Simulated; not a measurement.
# Two structures, one formula

The two ends of one reaction step of CH₆BClO, singlet (PBE0-D4/def2-TZVP).

A:

B1  (-0.975, -0.978, -0.593)
Cl2  (-0.108, 2.990, -1.064)
H3  (-0.874, -2.085, -0.143)
H4  (-1.767, -0.672, -1.432)
H5  (-0.203, 1.733, -0.748)
O6  (-0.161, -0.002, -0.150)
C7  (0.831, -0.215, 0.844)
H8  (1.805, 0.039, 0.424)
H9  (0.827, -1.255, 1.174)
H10  (0.625, 0.444, 1.688)
(Å)

B:

```
10
angstrom
B -0.7881 -0.2486 -1.0466
Cl 0.2312 0.9220 -2.0533
H -0.3925 -1.3792 -1.1083
H -1.9625 -0.0524 -1.1863
H -0.7197 1.1175 0.5587
O -0.5179 0.1749 0.4882
C 0.8083 -0.0766 0.9973
H 1.5449 0.4288 0.3734
H 0.9461 -1.1530 0.9471
H 0.8502 0.2668 2.0297
```

Basis: def2-TZVPP; cores frozen in the correlated methods. B3LYP uses VWN-RPA correlation.

Q: Which structure is lower at CCSD(T), and by how much? (To be estimated.)

A: Computed: A, by 0.010 eV (electronic energy, against the other); a gap this small isn't resolved in one triple-zeta basis. By their contacts, A is a complex of CH₅BO ([BH2][O][CH3]) + HCl and B is CH₆BClO ([CH3][OH][BH2][Cl]).

Q: Do the other methods give the same order? (A judgement: the text doesn't fix the answer.)

A: By the calculation: Not all: SPW92, PBE-D4, r2SCAN-D4, PBE0-D4, r2SCAN0-D4, wB97X-V, wB97M-V, PBE-QIDH, MP2 give the other order.

```json
{"method": "SPW92", "E(B) − E(A) (eV)": "-0.216"}
{"method": "PBE-D4", "E(B) − E(A) (eV)": "-0.010"}
{"method": "BLYP-D4", "E(B) − E(A) (eV)": "0.183"}
{"method": "r2SCAN-D4", "E(B) − E(A) (eV)": "-0.040"}
{"method": "B97M-V", "E(B) − E(A) (eV)": "0.020"}
{"method": "PBE0-D4", "E(B) − E(A) (eV)": "-0.066"}
{"method": "B3LYP-D4", "E(B) − E(A) (eV)": "0.123"}
{"method": "r2SCAN0-D4", "E(B) − E(A) (eV)": "-0.080"}
{"method": "BHLYP-D4", "E(B) − E(A) (eV)": "0.078"}
{"method": "CAM-B3LYP-D4", "E(B) − E(A) (eV)": "0.089"}
{"method": "wB97X-V", "E(B) − E(A) (eV)": "-0.017"}
{"method": "wB97M-V", "E(B) − E(A) (eV)": "-0.027"}
{"method": "B2PLYP", "E(B) − E(A) (eV)": "0.102"}
{"method": "PBE-QIDH", "E(B) − E(A) (eV)": "-0.089"}
{"method": "RPA on PBE", "E(B) − E(A) (eV)": "0.062"}
{"method": "HF", "E(B) − E(A) (eV)": "0.250"}
{"method": "MP2", "E(B) − E(A) (eV)": "-0.041"}
{"method": "CCSD", "E(B) − E(A) (eV)": "0.038"}
{"method": "CCSD(T)", "E(B) − E(A) (eV)": "0.010"}
```

No T1 diagnostic of these runs exceeds 0.012.

Labels in which every atom is bracketed show which atoms are joined, not bond orders.

For scale, one of the runs: CCSD(T)/def2-TZVPP, 219 basis functions (an equivalent command: `dft run in.yaml --threads 4`). Time: 65 s of wall clock on 4 CPU threads; the host was shared. Peak host memory: 3.4 GiB.
